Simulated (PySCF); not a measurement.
These 4 structures share the formula C6H12BNO. Level of theory: PySCF 2.14.0, PBE0-D3(BJ)/def2-SVP geometry optimisation, gas phase. One conformer each; no zero-point energy, no entropy. No frequencies were run at this level. Point groups hold within 0.08 Å.

Task: Order them by energy at this level, lowest first, and give relative energies in kcal/mol.
A. `[CH3:1][C:2]#[C:3][CH2:4][C@@H:5]([CH3:6])[O:7][BH:8][NH2:9]` with C3–C4–C5–C6 175°, C4–C5–O7–B8 100°, C5–O7–B8–N9 -7°
B. `[CH3:1][O+:2]([CH3:3])[B@H-:4]([C:5]#[N:6])[CH:7]1[CH2:8][CH2:9]1` with C1–O2–B4–C5 55°, O2–B4–C7–C8 -154°
C. `[CH3:1]/[CH:2]=[CH:3]\[N:4]([CH:5]=[O:6])[B:7]([CH3:8])[CH3:9]` with C2–C3–N4–C5 61°, C3–N4–C5–O6 -1°
D. `[CH3:1][C:2]#[C:3][CH2:4][B:5]([NH2:6])[O:7][CH2:8][CH3:9]` with C3–C4–B5–N6 0°, C4–B5–O7–C8 -178°, B5–O7–C8–C9 82°

Result: D (0.0), C (1.0), A (9.0), B (59.4).

As drawn, the lowest has an N–H bond and a B–N bond, which the highest lacks; the highest has a three-membered ring, which the lowest lacks. Neighbours under 2.5 kcal/mol apart (CC#CCB(N)OCC and C/C=C\N(C=O)B(C)C) can change places with a better method, another conformer or zero-point energy.

```csv
SMILES,E (Eh),E rel (kcal/mol),dipole (D),point group,"A, B, C (MHz)"
CC#CCB(N)OCC,-389.99794,0.0,2.36,C1,"4757, 593.6, 557.7"
C/C=C\N(C=O)B(C)C,-389.99635,1.0,2.32,C1,"2229, 1210, 905.8"
CC#CC[C@@H](C)OBN,-389.98353,9.0,2.55,C1,"2241, 1063, 782.5"
C[O+](C)[B@H-](C#N)C1CC1,-389.90324,59.4,6.93,C1,"1739, 1414, 899.0"
```

Task: How do the relative energies change in single points at PBE/pcSseg-1 (no added dispersion term) on the same geometries?

Result: 
```json
{"SMILES": "CC#CCB(N)OCC", "PBE0-D3(BJ)/def2-SVP (kcal/mol)": "0.0", "PBE/pcSseg-1 (kcal/mol)": "0.0", "shift": "0.0"}
{"SMILES": "C/C=C\\N(C=O)B(C)C", "PBE0-D3(BJ)/def2-SVP (kcal/mol)": "1.0", "PBE/pcSseg-1 (kcal/mol)": "0.3", "shift": "-0.7"}
{"SMILES": "CC#CC[C@@H](C)OBN", "PBE0-D3(BJ)/def2-SVP (kcal/mol)": "9.0", "PBE/pcSseg-1 (kcal/mol)": "9.3", "shift": "+0.3"}
{"SMILES": "C[O+](C)[B@H-](C#N)C1CC1", "PBE0-D3(BJ)/def2-SVP (kcal/mol)": "59.4", "PBE/pcSseg-1 (kcal/mol)": "58.4", "shift": "-1.0"}
```

Each column counts from its own lowest isomer. The order is unchanged; the largest shift is 1.0 kcal/mol.

Wall-clock times with 21 atoms in the input: PBE/pcSseg-1 NMR shielding (4 runs), 51 to 95 s each; PBE0-D3(BJ)/def2-SVP geometry optimisation (4 runs), 1.9 to 4.4 min each. They ran on one thread of Arm Neoverse N1 or Arm Neoverse V2. This isn't a like-for-like benchmark. The hosts were shared with other jobs, which can slow a run.
